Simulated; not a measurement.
Cost and result up the ladder for `CN(C)c1cc(F)c(-c2cc(F)c(-c3cc(F)c(-c4cc(F)c(C#N)s4)s3)s2)s1` (39 atoms). Charge 0, multiplicity 1. Geometry: PBE-D4/def2-SVP.

```xyz
39

C     5.541   -2.550   -4.534
N     5.513   -1.749   -3.325
C     6.663   -0.941   -2.968
C     4.299   -1.493   -2.750
C     3.048   -2.014   -3.092
C     2.042   -1.531   -2.224
F     0.757   -1.896   -2.350
C     2.449   -0.645   -1.229
C     1.680    0.014   -0.218
C     2.129    0.877    0.787
C     1.074    1.339    1.599
F     1.278    2.179    2.625
C    -0.198    0.863    1.266
C    -1.451    1.153    1.898
C    -1.701    1.958    3.014
C    -3.073    1.998    3.334
F    -3.543    2.710    4.369
C    -3.916    1.251    2.503
C    -5.342    1.108    2.573
C    -6.220    1.653    3.517
C    -7.559    1.294    3.258
F    -8.575    1.694    4.020
C    -7.748    0.480    2.136
C    -8.959   -0.034    1.635
N    -9.971   -0.464    1.213
S    -6.199    0.152    1.380
S    -2.942    0.467    1.272
S    -0.063   -0.204   -0.123
S     4.188   -0.388   -1.381
H     4.997   -3.505   -4.378
H     6.589   -2.793   -4.786
H     5.078   -2.029   -5.405
H     6.619    0.091   -3.392
H     6.738   -0.854   -1.862
H     7.586   -1.432   -3.328
H     2.848   -2.702   -3.920
H     3.177    1.166    0.936
H    -0.926    2.491    3.573
H    -5.906    2.283    4.356
```

The program on 2 threads of AMD EPYC 7R13 on a shared host and a share (18 GiB) of an NVIDIA H100 80GB HBM3. Times are rough, and most runs start from the orbitals of an earlier one. r2SCAN0-D4/def2-TZVP serves as the yardstick here, not as an exact answer. Differences are given only for rows in sets of like size (and for xTB, whose basis is part of the method), since another set adds its own error. Binding counts from free atoms at the same level (C triplet, N quartet, F doublet, S triplet, H doublet; other spins of the atoms weren't run), without zero-point energy or a counterpoise term.

B3LYP takes the VWN-RPA correlation. Correlated methods freeze 45 core orbitals. The rows differ in basis, and correlated rows in double-zeta sets carry the largest basis error. Single mean-field runs in def2-SVP, def2-TZVP are fitted with def2-universal-jkfit.

Run but left out: HF/STO-3G, HF/6-31G (restricted singlet, unstable in another Hartree–Fock run and untested here).

Correlated methods converge slowly with the basis, most of all in double-zeta sets.

| level | functions | wall time | binding energy per atom (eV) | difference from r2SCAN0-D4/def2-TZVP (eV) | remarks |
| --- | --- | --- | --- | --- | --- |
| PBE0-D4/def2-SVP | 472 | 7.5 s | 5.17 | – | – |
| PBE-D4/def2-SVP | 472 | 8 s | 5.35 | – | – |
| B3LYP-D4/6-31G | 297 | 8.5 s | 4.72 | – | – |
| B3LYP-D4/def2-TZVP | 983 | 10 s | 4.97 | 0.07 | – |
| MP2/def2-SVP | 472 | 11 s | 4.92 | – | restricted SCF unstable |
| PBE0-D4/def2-TZVP | 983 | 12 s | 5.09 | 0.19 | – |
| PBE-D4/def2-TZVP (with forces) | 983 | 12 s | 5.26 | 0.36 | – |
| r2SCAN-D4/def2-TZVP | 983 | 12 s | 5.04 | 0.14 | – |
| r2SCANh-D4/def2-TZVP | 983 | 12 s | 4.98 | 0.08 | – |
| r2SCAN0-D4/def2-TZVP (with forces) | 983 | 14 s | 4.90 | 0.00 | – |
